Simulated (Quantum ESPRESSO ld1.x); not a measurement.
The numbers below are computed, except where a source is named.
Species: Fm LXI. Configuration: [Kr] 4d4. Level of theory: Dirac Kohn-Sham, PBEsol, spin-unpolarised, spherical densities, point nucleus; open shells are shared between the two j in proportion to 2j + 1 (ld1.x of Quantum ESPRESSO 7.5).

Normalised radial functions P(r) = r R(r) (large component), r in bohr:

r,5s1/2,5p1/2,5p3/2
0.0006483,0.2171,0.0457,0.0030
0.0008308,0.2509,0.0556,0.0047
0.001073,0.2892,0.0684,0.0075
0.001386,0.3298,0.0848,0.0118
0.001776,0.3698,0.1050,0.0184
0.002295,0.4086,0.1319,0.0289
0.002964,0.4401,0.1666,0.0449
0.003798,0.4570,0.2097,0.0683
0.004907,0.4509,0.2662,0.1037
0.006338,0.4091,0.3366,0.1549
0.008187,0.3185,0.4206,0.2259
0.01049,0.1744,0.5111,0.3161
0.01355,-0.0333,0.6023,0.4292
0.01751,-0.2824,0.6675,0.5500
0.02243,-0.5154,0.6691,0.6463
0.02898,-0.6614,0.5569,0.6733
0.03743,-0.6018,0.2841,0.5580
0.04797,-0.2743,-0.1325,0.2568
0.06197,0.2905,-0.6161,-0.2309
0.08004,0.8152,-0.9105,-0.7267
0.1026,0.8731,-0.7281,-0.8983
0.1325,0.2035,0.0396,-0.4545
0.1712,-0.8401,0.9697,0.5061
0.2193,-1.2310,1.1840,1.1873
0.2833,-0.2776,0.1765,0.7252
0.366,1.3045,-1.3283,-0.7620
0.469,1.8927,-1.8716,-1.7768
0.6058,1.2043,-1.2063,-1.4521
0.7826,0.3666,-0.3801,-0.5585
1.003,0.0527,-0.0575,-0.1030
1.295,0.0027,-0.0031,-0.0070

5s1/2 (empty): eigenvalue -2795.6 eV, 4 radial nodes at r = 0.0131, 0.0548, 0.139, 0.296 bohr, <r> = 0.443 bohr, 90 % of the charge inside 0.615 bohr. 5p1/2 (empty): eigenvalue -2707.2 eV, 3 radial nodes at r = 0.0446, 0.131, 0.292 bohr, <r> = 0.442 bohr, 90 % of the charge inside 0.618 bohr. 5p3/2 (empty): eigenvalue -2499.2 eV, 3 radial nodes at r = 0.0553, 0.151, 0.324 bohr, <r> = 0.479 bohr, 90 % of the charge inside 0.668 bohr.

Cost: the calculation behind this took 0.71 s (wall time) on one thread (processor not recorded).
